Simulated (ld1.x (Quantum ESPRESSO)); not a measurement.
# How hard is this Zn (Z = 30) RRKJ potential?

| Item | Value |
| --- | --- |
| Element | Zn |
| Generator | ld1.x (Quantum ESPRESSO) 7.5 |
| Type | norm-conserving RRKJ (Kleinman–Bylander form) |
| Functional | LDA (PZ) |
| Relativity | scalar-relativistic |
| Frozen core | [Ne] |
| Valence charge | 20 |
| Reference configuration | 3s2 3p6 3d10 4s1 4p0 (charge +1) |
| Partial waves | 3s (bound): rc 1.15 bohr; 3p (bound): rc 1.00 bohr; 3d (bound): rc 0.65 bohr |
| Local potential | all-electron potential smoothed inside 0.60 bohr (lloc = -1) |
| Core correction | none |
| rho0 | 0.02 |

Occupied shells without a wave of their own: 4s. They enter only through the test configuration that unscreens the potential.

The pseudo-atom Hamiltonian at the reference potential is diagonalised in spherical Bessel functions j_l(qr) that vanish at 20 bohr, with q² up to the cutoff. All-electron valence levels (Ry): 3s -10.1705, 4s -1.0545, 3p -6.8371, 4p -0.5879, 3d -1.4787.

Task: How do the lowest levels (Ry) of each channel move with the cutoff, and are there ghosts?

Result:

| cutoff (Ry) | s #1 | s #2 | p #1 | p #2 | p #3 | d #1 | d #2 | f #1 | f #2 | Σ f·Δε (mRy) |
| --- | --- | --- | --- | --- | --- | --- | --- | --- | --- | --- |
| 8 | -7.5701 | -0.8041 | -2.0297 | -0.3172 | -0.1074 | -0.2032 | -0.0723 | -0.0480 | 0.0533 | 47042.0 |
| 15 | -8.5924 | -0.9329 | -3.5906 | -0.4165 | -0.1296 | -0.2153 | -0.0771 | -0.0480 | 0.0533 | 35382.8 |
| 25 | -8.7080 | -0.9628 | -5.1136 | -0.4946 | -0.1448 | -0.2314 | -0.0828 | -0.0480 | 0.0533 | 25822.8 |
| 35 | -8.8548 | -0.9674 | -6.0411 | -0.5414 | -0.1535 | -0.2504 | -0.0888 | -0.0480 | 0.0532 | 19769.5 |
| 50 | -9.3753 | -0.9973 | -6.6034 | -0.5726 | -0.1591 | -0.2923 | -0.0999 | -0.0480 | 0.0532 | 14905.2 |
| 70 | -9.8655 | -1.0279 | -6.8043 | -0.5859 | -0.1616 | -0.3722 | -0.1151 | -0.0480 | 0.0532 | 11889.9 |
| 100 | -10.1317 | -1.0429 | -6.8368 | -0.5893 | -0.1622 | -0.5599 | -0.1353 | -0.0480 | 0.0532 | 9270.6 |
| 140 | -10.1701 | -1.0441 | -6.8371 | -0.5895 | -0.1622 | -0.8999 | -0.1527 | -0.0480 | 0.0532 | 5791.6 |
| 180 | -10.1704 | -1.0445 | -6.8371 | -0.5895 | -0.1622 | -1.1838 | -0.1607 | -0.0480 | 0.0532 | 2950.7 |
| 260 | -10.1705 | -1.0448 | -6.8372 | -0.5896 | -0.1622 | -1.4391 | -0.1658 | -0.0480 | 0.0532 | 397.4 |
| 400 | -10.1705 | -1.0448 | -6.8372 | -0.5896 | -0.1622 | -1.4788 | -0.1665 | -0.0480 | 0.0532 | 0.0 |

Result: no extra level below or beside the all-electron valence levels (s, p, d, f tested); 10 mRy is reached at over 300 Ry and 1 mRy at over 300 Ry.

Run time: the run behind this took 2.5 s of wall time on one thread (processor not recorded).
